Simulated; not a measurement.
`c1cc2sc(-c3cc4sc(-c5cc6sc(-c7cc8sccc8s7)cc6s5)cc4s3)cc2s1`. The state is a singlet with charge 0. Geometry r2SCAN-D4/def2-SVP, basis def2-SVP.

```json
{"run": "A", "HOMO (eV)": "-4.48", "LUMO (eV)": "-2.82"}
{"run": "B", "HOMO (eV)": "-4.92", "LUMO (eV)": "-2.68"}
{"run": "C", "HOMO (eV)": "-5.26", "LUMO (eV)": "-2.37"}
{"run": "D", "HOMO (eV)": "-7.41", "LUMO (eV)": "-0.77"}
```

LC-ωPBE has ω = 0.4 bohr⁻¹. HSE06 is defined as in plane-wave codes, on full-range PBE exchange. Single mean-field runs in def2-SVP are fitted with def2-universal-jkfit.

Question: The runs used HSE06, LC-ωPBE, PBE, PBE0. Estimate which is which.

Answer: A PBE (0 % exact exchange); B HSE06 (range-separated); C PBE0 (25 % exact exchange); D LC-ωPBE (range-separated). Exact exchange lowers occupied and raises empty levels; among semilocal functionals meta-GGAs tend to open the gap a little, and such runs are hard to tell apart. The gap grows from 1.66 eV (PBE) to 6.63 eV (LC-ωPBE).

Run times: 4 timed runs behind this (inputs of 42 atoms) took 7.5 to 19 s of wall time each, on one NVIDIA H100 GPU, with 2 threads of AMD EPYC 7R13. Among them: LC-wPBE/def2-SVP single point, 7.5 s. The hosts and some GPUs were shared, so the times are rough. The program was a development build.
